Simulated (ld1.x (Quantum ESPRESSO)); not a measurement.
# Scattering properties, TM potential for Pa (Z = 91)

```
Element                 : Pa
Generator               : ld1.x (Quantum ESPRESSO) 7.5
Type                    : norm-conserving Troullier–Martins (Kleinman–Bylander form)
Functional              : PW91
Relativity              : fully relativistic
Frozen core             : [Rn]
Valence charge          : 5
Reference configuration : 5f2 6d1 7s1.75 7p0.25
Partial waves           : 7s (bound): rc 2.75 bohr; 7p (bound): rc 3.15 bohr; 5f (bound): rc 1.80 bohr; 6d (bound): rc 2.95 bohr
Local potential         : the d channel
Core correction         : a·sin(br)/r model core inside 0.98 bohr
```

Open shells are filled in proportion to 2j + 1 (rel_dist='average').

The phase is arctan(r·u′/u) with u = r·R(r), unwrapped; energies in Ry, scanned from -2 to 5 Ry. A pole is an energy at which the radial function vanishes at the test radius. The pseudo phase is shifted by a multiple of π to meet the all-electron one at the reference energy, and phase errors are pseudo minus all-electron; the curves can meet again beyond the range given. Levels narrower than the energy grid can be missing from the lists of poles.

For each channel, where are the poles, and over which energies does the pseudopotential scatter like the atom?

| channel | radius (bohr) | reference energy (Ry) | poles, all-electron | poles, pseudo | unbroken range about the reference energy with phases within 0.05 rad | phase error 1 Ry above the reference energy (rad) |
| --- | --- | --- | --- | --- | --- | --- |
| s | 3.39 | -0.33 | 1.53 | -0.52, 1.83 | -0.4 to -0.1 | +0.042 |
| p1/2 | 3.39 | -0.13 | 2.43 | 0.28, 4.11 | -1.4 to 0.0 | -2.139 |
| p3/2 | 3.39 | -0.09 | -1.37, 3.14 | none | -0.6 to 0.0 | +1.134 |
| d3/2 | 3.39 | -0.22 | 0.43 | 0.49, 4.69 | not even at the reference energy | +0.015 |
| d5/2 | 3.39 | -0.18 | 0.54 | 0.49, 4.69 | not even at the reference energy | -0.017 |
| f5/2 | 3.39 | -0.22 | -0.14, 3.04 | -0.14, 3.46 | below 0.9 | +0.034 |
| f7/2 | 3.39 | -0.17 | -0.08, 3.09 | -0.08, 3.51 | below 0.9 | +0.036 |

Note: ghost states, extra bound levels that the all-electron valence spectrum of the same l lacks: p3/2 at -154.0 eV, s at -7.3 eV. A true bound ghost makes a file unfit for plane-wave use. The potential misses its own reference levels by up to 0.3 eV.

Phases in the f7/2 channel:

```csv
E (Ry),all-electron,pseudo
-2.00,1.377,1.377
-1.76,1.365,1.366
-1.52,1.352,1.352
-1.28,1.334,1.335
-1.04,1.311,1.312
-0.80,1.276,1.277
-0.56,1.211,1.212
-0.32,0.935,0.938
-0.08,-1.570,-1.568
0.16,-1.795,-1.791
0.40,-1.895,-1.886
0.64,-2.004,-1.986
0.88,-2.179,-2.135
1.12,-2.538,-2.415
1.36,-3.289,-3.006
1.60,-3.994,-3.765
1.84,-4.318,-4.190
2.08,-4.474,-4.391
2.32,-4.564,-4.502
2.56,-4.625,-4.572
2.80,-4.669,-4.621
3.04,-4.705,-4.658
3.28,-4.737,-4.688
3.52,-4.766,-4.714
3.76,-4.797,-4.737
4.00,-4.830,-4.759
4.24,-4.870,-4.780
4.48,-4.924,-4.803
4.72,-5.004,-4.829
4.96,-5.148,-4.858
```

The calculation behind this took 4.9 s of wall time on one thread (processor not recorded).
